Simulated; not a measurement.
All-electron atom: Er III in [Xe] 4f12 (the NIST ground configuration).

Method: scalar-relativistic Kohn-Sham, r2SCAN, spin-polarised, spherical densities, finite nucleus; open shells are filled with parallel spins first (spin-orbit coupling, left out, can overturn this in heavy ions); meta-GGA in the generalised Kohn-Sham scheme; Fermi nuclear charge, rms radius 5.2516 fm; computed with a radial shooting solver on a logarithmic mesh with Libxc functionals.

Energy parts (Ry):
part                       energy
total                 -26171.4926
kinetic                28370.5275
electron-nucleus      -64159.6928
Hartree                10173.3822
exchange-correlation    -555.7095

Orbitals (lengths in bohr, moments of r in powers of bohr; r(max) is where P^2 peaks):
| orbital | occ. | eigenvalue (Ry) | <1/r> | r(max) |
|---|---|---|---|---|
| 1s up | 1 | -4223.119 | 77.54 | 0.01286 |
| 1s down | 1 | -4223.119 | 77.54 | 0.01286 |
| 2s up | 1 | -712.0376 | 18.07 | 0.07320 |
| 2s down | 1 | -712.0374 | 18.07 | 0.07320 |
| 2p up | 3 | -629.6671 | 16.67 | 0.05956 |
| 2p down | 3 | -629.6665 | 16.67 | 0.05956 |
| 3s up | 1 | -161.0121 | 6.673 | 0.2070 |
| 3s down | 1 | -160.9303 | 6.675 | 0.2069 |
| 3p up | 3 | -135.8285 | 6.227 | 0.2037 |
| 3p down | 3 | -135.7466 | 6.230 | 0.2037 |
| 3d up | 5 | -104.2737 | 5.893 | 0.1666 |
| 3d down | 5 | -104.2108 | 5.896 | 0.1665 |
| 4s up | 1 | -33.00372 | 2.805 | 0.4741 |
| 4s down | 1 | -32.83011 | 2.804 | 0.4740 |
| 4p up | 3 | -24.68436 | 2.568 | 0.4955 |
| 4p down | 3 | -24.51194 | 2.567 | 0.4954 |
| 4d up | 5 | -13.49055 | 2.267 | 0.5122 |
| 4d down | 5 | -13.31862 | 2.266 | 0.5121 |
| 4f up | 7 | -1.32927 | 1.660 | 0.5102 |
| 4f down | 5 | -1.17875 | 1.637 | 0.5112 |
| 5s up | 1 | -5.01244 | 1.056 | 1.113 |
| 5s down | 1 | -4.93569 | 1.047 | 1.118 |
| 5p up | 3 | -3.08168 | 0.8819 | 1.272 |
| 5p down | 3 | -3.03153 | 0.8728 | 1.280 |

The highest occupied level is 4f down at -16.038 eV. Spin moment in Bohr magnetons: 2. For comparison, the ionisation energy in NIST's Atomic Spectra Database is 22.70 eV (semi-empirical). In exact Kohn-Sham theory the highest level is minus the ionisation energy, but local and semilocal functionals leave it too shallow, through self-interaction and a potential that decays too fast; potentials with the right tail come closer. The electron density at the nucleus is 9.193e+05 e/bohr^3 (large components only). Summed over all electrons, <r^2> = 36.94 bohr^2, which gives a Langevin (diamagnetic) susceptibility term of -29.3 x 10^-6 cm^3/mol. The density falls to 0.001 e/bohr^3 at r = 3.32 bohr.

The calculation behind this took 0.35 s on one thread (processor not recorded).
